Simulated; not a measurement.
## Nudged elastic band run: C₂H₄AsB

The input (input.yaml):

```yaml
crystal:
  periodic: [false, false, false]
  atoms:
    - { symbol: B, position_ang: [-0.011681, -1.126916, 0.759022] }
    - { symbol: C, position_ang: [-0.568178, 0.25644, 0.454956] }
    - { symbol: C, position_ang: [0.382791, 0.755827, -0.59266] }
    - { symbol: As, position_ang: [-0.403682, -0.945251, -1.200165] }
    - { symbol: H, position_ang: [0.093719, 1.635627, -1.175433] }
    - { symbol: H, position_ang: [1.446413, 0.751129, -0.323245] }
    - { symbol: H, position_ang: [0.509293, -2.154474, 1.295996] }
    - { symbol: H, position_ang: [-1.448674, 0.827618, 0.781528] }
basis:
  gaussian: { orbitals: def2-SVP }
hamiltonian:
  xc: pbe0
  dispersion: d4
neb:
  order_check: false
  images: 9
  f_tol: 0.05
  max_iterations: 29
  final_atoms:
    - { symbol: B, position_ang: [-0.40288025, -1.29174671, 0.38511166] }
    - { symbol: C, position_ang: [-0.24604336, 0.20255205, 0.54945058] }
    - { symbol: C, position_ang: [0.19168743, 0.84311088, -0.69213521] }
    - { symbol: As, position_ang: [1.31192714, -0.83902716, -0.4411654] }
    - { symbol: H, position_ang: [-0.44917412, 0.75535285, -1.57227407] }
    - { symbol: H, position_ang: [0.72123074, 1.8033415, -0.63337886] }
    - { symbol: H, position_ang: [-0.96022502, -2.21741716, 0.90122885] }
    - { symbol: H, position_ang: [-0.16652156, 0.74383376, 1.50316146] }
  initial_path:
    images:
      - { positions_ang: [[-0.011681, -1.126916, 0.759022], [-0.568178, 0.25644, 0.454956], [0.382791, 0.755827, -0.59266], [-0.403682, -0.945251, -1.200165], [0.093719, 1.635627, -1.175433], [1.446413, 0.751129, -0.323245], [0.509293, -2.154474, 1.295996], [-1.448674, 0.827618, 0.781528]] }
      - { positions_ang: [[-0.2705801, -0.42306082, 0.59396516], [-0.59012253, 0.45403488, 0.35803244], [0.38976246, 0.66623699, -0.52415881], [-0.34504242, -1.05724652, -0.87245507], [0.20209098, 1.34825333, -1.20429973], [1.42344495, 0.72690189, -0.20672227], [0.5616251, -2.17671881, 0.93297681], [-1.37117743, 0.46159905, 0.92266048]] }
      - { positions_ang: [[-0.52947921, 0.28079437, 0.42890832], [-0.61206707, 0.65162977, 0.26110888], [0.39673392, 0.57664698, -0.45565762], [-0.28640284, -1.16924204, -0.54474514], [0.31046296, 1.06087966, -1.23316646], [1.4004769, 0.70267478, -0.09019954], [0.6139572, -2.19896361, 0.56995761], [-1.29368086, 0.0955801, 1.06379295]] }
      - { positions_ang: [[-0.78837831, 0.98464955, 0.26385148], [-0.6340116, 0.84922465, 0.16418531], [0.40370538, 0.48705697, -0.38715643], [-0.22776326, -1.28123757, -0.21703521], [0.41883493, 0.77350599, -1.26203318], [1.37750886, 0.67844767, 0.02632319], [0.6662893, -2.22120842, 0.20693842], [-1.21618429, -0.27043884, 1.20492543]] }
      - { positions_ang: [[-1.04727742, 1.68850474, 0.09879463], [-0.65595613, 1.04681954, 0.06726175], [0.41067684, 0.39746695, -0.31865524], [-0.16912368, -1.39323309, 0.11067472], [0.52720691, 0.48613232, -1.29089991], [1.35454081, 0.65422056, 0.14284592], [0.7186214, -2.24345322, -0.15608078], [-1.13868772, -0.63645779, 1.34605791]] }
      - { positions_ang: [[-1.30617652, 2.39235992, -0.06626221], [-0.67790067, 1.24441442, -0.02966181], [0.41764829, 0.30787694, -0.25015405], [-0.1104841, -1.50522861, 0.43838465], [0.63557889, 0.19875865, -1.31976664], [1.33157276, 0.62999344, 0.25936865], [0.7709535, -2.26569803, -0.51909997], [-1.06119116, -1.00247674, 1.48719039]] }
      - { positions_ang: [[-1.12551727, 1.6555386, 0.02401257], [-0.59152921, 1.03604195, 0.08616067], [0.37245612, 0.41492373, -0.33855028], [0.17399815, -1.37198832, 0.26247464], [0.41862829, 0.31007749, -1.37026813], [1.20950436, 0.86466305, 0.08081914], [0.4247178, -2.25604186, -0.23503421], [-0.88225724, -0.65321464, 1.4903846]] }
      - { positions_ang: [[-0.94485801, 0.91871727, 0.11428734], [-0.50515775, 0.82766947, 0.20198315], [0.32726395, 0.52197052, -0.42694652], [0.4584804, -1.23874803, 0.08656463], [0.20167769, 0.42139633, -1.42076961], [1.08743595, 1.09933267, -0.09773036], [0.07848209, -2.24638568, 0.04903156], [-0.70332332, -0.30395254, 1.49357882]] }
      - { positions_ang: [[-0.76419876, 0.18189594, 0.20456211], [-0.41878629, 0.619297, 0.31780562], [0.28207177, 0.6290173, -0.51534275], [0.74296264, -1.10550774, -0.08934538], [-0.01527291, 0.53271517, -1.4712711], [0.96536755, 1.33400228, -0.27627986], [-0.26775361, -2.23672951, 0.33309732], [-0.5243894, 0.04530956, 1.49677303]] }
      - { positions_ang: [[-0.5835395, -0.55492538, 0.29483688], [-0.33241482, 0.41092452, 0.4336281], [0.2368796, 0.73606409, -0.60373898], [1.02744489, -0.97226745, -0.26525539], [-0.23222351, 0.64403401, -1.52177259], [0.84329914, 1.56867189, -0.45482936], [-0.61398931, -2.22707333, 0.61716308], [-0.34545548, 0.39457166, 1.49996725]] }
      - { positions_ang: [[-0.40288025, -1.29174671, 0.38511166], [-0.24604336, 0.20255205, 0.54945058], [0.19168743, 0.84311088, -0.69213521], [1.31192714, -0.83902716, -0.4411654], [-0.44917412, 0.75535285, -1.57227407], [0.72123074, 1.8033415, -0.63337886], [-0.96022502, -2.21741716, 0.90122885], [-0.16652156, 0.74383376, 1.50316146]] }
```

Run as:

```bash
$ dft run input.yaml --threads 1 --pin off --max-ram 2048MiB --backend cpu --events-out ev --progress --plain --runs-dir out
```

Output, in part (warnings, iteration lines):

```
WARN: NEB end point (image 0): max|allowed force component| = 1.495e0 eV/Å (the criterion of neb.relax_end_points is 1.000e-2). That is over neb.f_tol: it is no minimum, so the barrier can be far off. Relax it first
NEB end point (image 10): max|allowed force component| = 2.213e-2 eV/Å (the criterion of neb.relax_end_points is 1.000e-2)
NEB iter   1: max|band force component| = 4.227e3 eV/Å  barrier→ = 699.2074 eV  barrier← = 699.7309 eV  Δτ_max = 0.2000 Å  (407 SCF iters)
NEB iter   2: max|band force component| = 5.672e2 eV/Å  barrier→ = 184.4411 eV  barrier← = 184.9646 eV  Δτ_max = 0.2000 Å  (406 SCF iters)
NEB iter   3: max|band force component| = 4.489e2 eV/Å  barrier→ = 152.3296 eV  barrier← = 152.8531 eV  Δτ_max = 0.2000 Å  (348 SCF iters)
NEB iter   4: max|band force component| = 2.361e2 eV/Å  barrier→ = 97.7720 eV  barrier← = 98.2955 eV  Δτ_max = 0.2000 Å  (342 SCF iters)
NEB iter   5: max|band force component| = 1.848e2 eV/Å  barrier→ = 65.1371 eV  barrier← = 65.6606 eV  Δτ_max = 0.2000 Å  (350 SCF iters)
NEB iter   6: max|band force component| = 1.037e2 eV/Å  barrier→ = 33.5420 eV  barrier← = 34.0654 eV  Δτ_max = 0.2000 Å  (336 SCF iters)
NEB iter   7: max|band force component| = 7.271e1 eV/Å  barrier→ = 23.7120 eV  barrier← = 24.2354 eV  Δτ_max = 0.2000 Å  (342 SCF iters)
NEB iter   8: max|band force component| = 3.084e1 eV/Å  barrier→ = 10.1264 eV  barrier← = 10.6499 eV  Δτ_max = 0.2000 Å  (310 SCF iters)
NEB iter   9: max|band force component| = 1.711e1 eV/Å  barrier→ = 5.3869 eV  barrier← = 5.9104 eV  Δτ_max = 0.2000 Å  (312 SCF iters)
NEB iter  10: max|band force component| = 6.522e0 eV/Å  barrier→ = 5.4794 eV  barrier← = 6.0029 eV  Δτ_max = 0.2000 Å  (319 SCF iters)
NEB iter  11: max|band force component| = 3.276e0 eV/Å  barrier→ = 5.4749 eV  barrier← = 5.9983 eV  Δτ_max = 0.2000 Å  (318 SCF iters)
NEB iter  12: max|band force component| = 2.183e0 eV/Å  barrier→ = 5.3356 eV  barrier← = 5.8591 eV  Δτ_max = 0.2000 Å  (304 SCF iters)
NEB iter  13: max|band force component| = 1.647e0 eV/Å  barrier→ = 5.3223 eV  barrier← = 5.8458 eV  Δτ_max = 0.2000 Å  (302 SCF iters)
NEB iter  14: max|band force component| = 1.479e0 eV/Å  barrier→ = 5.2274 eV  barrier← = 5.7509 eV  Δτ_max = 0.2000 Å  (294 SCF iters)
NEB iter  15: max|band force component| = 1.632e0 eV/Å  barrier→ = 4.9591 eV  barrier← = 5.4826 eV  Δτ_max = 0.1017 Å  (301 SCF iters)
NEB iter  16: max|band force component| = 1.153e0 eV/Å  barrier→ = 4.8935 eV  barrier← = 5.4170 eV  Δτ_max = 0.1009 Å  (292 SCF iters)
NEB iter  17: max|band force component| = 1.679e0 eV/Å  barrier→ = 4.7736 eV  barrier← = 5.2970 eV  Δτ_max = 0.1005 Å  (288 SCF iters)
NEB iter  18: max|band force component| = 1.647e0 eV/Å  barrier→ = 4.6654 eV  barrier← = 5.1889 eV  Δτ_max = 0.2000 Å  (285 SCF iters)
NEB iter  19: max|band force component| = 3.241e0 eV/Å  barrier→ = 4.7940 eV  barrier← = 5.3175 eV  Δτ_max = 0.1017 Å  (294 SCF iters)
NEB iter  20: max|band force component| = 1.837e0 eV/Å  barrier→ = 4.9573 eV  barrier← = 5.4808 eV  Δτ_max = 0.1974 Å  (280 SCF iters)
NEB iter  21: max|band force component| = 2.557e0 eV/Å  barrier→ = 5.7791 eV  barrier← = 6.3026 eV  Δτ_max = 0.1007 Å  (301 SCF iters)
NEB iter  22: max|band force component| = 2.765e0 eV/Å  barrier→ = 5.9113 eV  barrier← = 6.4348 eV  Δτ_max = 0.1008 Å  (296 SCF iters)
NEB iter  23: max|band force component| = 2.549e0 eV/Å  barrier→ = 6.2505 eV  barrier← = 6.7740 eV  Δτ_max = 0.2000 Å  (298 SCF iters)
NEB iter  24: max|band force component| = 4.445e0 eV/Å  barrier→ = 6.4993 eV  barrier← = 7.0227 eV  Δτ_max = 0.2000 Å  (309 SCF iters)
NEB iter  25: max|band force component| = 5.062e0 eV/Å  barrier→ = 5.9360 eV  barrier← = 6.4595 eV  Δτ_max = 0.2000 Å  (307 SCF iters)
NEB iter  26: max|band force component| = 4.167e0 eV/Å  barrier→ = 5.1887 eV  barrier← = 5.7121 eV  Δτ_max = 0.2000 Å  (297 SCF iters)
NEB iter  27: max|band force component| = 3.218e0 eV/Å  barrier→ = 6.1951 eV  barrier← = 6.7186 eV  Δτ_max = 0.2000 Å  (307 SCF iters)
NEB iter  28: max|band force component| = 2.393e0 eV/Å  barrier→ = 6.7405 eV  barrier← = 7.2640 eV  Δτ_max = 0.2000 Å  (304 SCF iters)
NEB iter  29: max|band force component| = 2.324e0 eV/Å  barrier→ = 6.8054 eV  barrier← = 7.3288 eV  Δτ_max = 0.2000 Å  (288 SCF iters)
Error: NEB band did not converge after 29 iterations: max|band force component| = 2.32e0 eV/Å (threshold 5.0e-2); raise `neb.max_iterations` in a new run, which can start from the last band evaluated (`neb.initial_path`, with `crystal.atoms` and `neb.final_atoms` set to its first and last images), …
```

The run ended unconverged. The band didn't meet its force threshold, so its energies are provisional: the largest band force was still 2.32 eV/Å, and over the last iterations the top moved between 6.20 and 6.81 eV. Neighbouring images lie up to 2.6 Å apart, so the band is torn or far too coarse. The end points aren't both relaxed to the band's threshold either.

Final band (atoms are numbered from 1 in the order of the input):

| image | path coordinate (Å) | energy (kJ/mol) | height of As4 over the plane of its neighbours (Å) |
| --- | --- | --- | --- |
| 0 | 0.00 | 0.0 | 1.56 |
| 1 | 2.41 | 436.0 | 1.87 |
| 2 | 4.82 | 188.8 | 1.74 |
| 3 | 7.37 | 54.7 | -0.53 |
| 4 | 9.93 | 209.5 | -1.60 |
| 5 | 12.48 | 656.6 | 1.39 |
| 6 | 14.79 | 538.8 | 1.72 |
| 7 | 16.82 | 231.6 | 1.24 |
| 8 | 18.93 | 76.2 | 1.05 |
| 9 | 21.00 | 208.2 | -1.73 |
| 10 | 23.07 | -50.5 | -1.35 |

Run time: 30 min on 1 thread of Arm Neoverse N1, with other jobs on the host, peak memory 0.23 GiB.
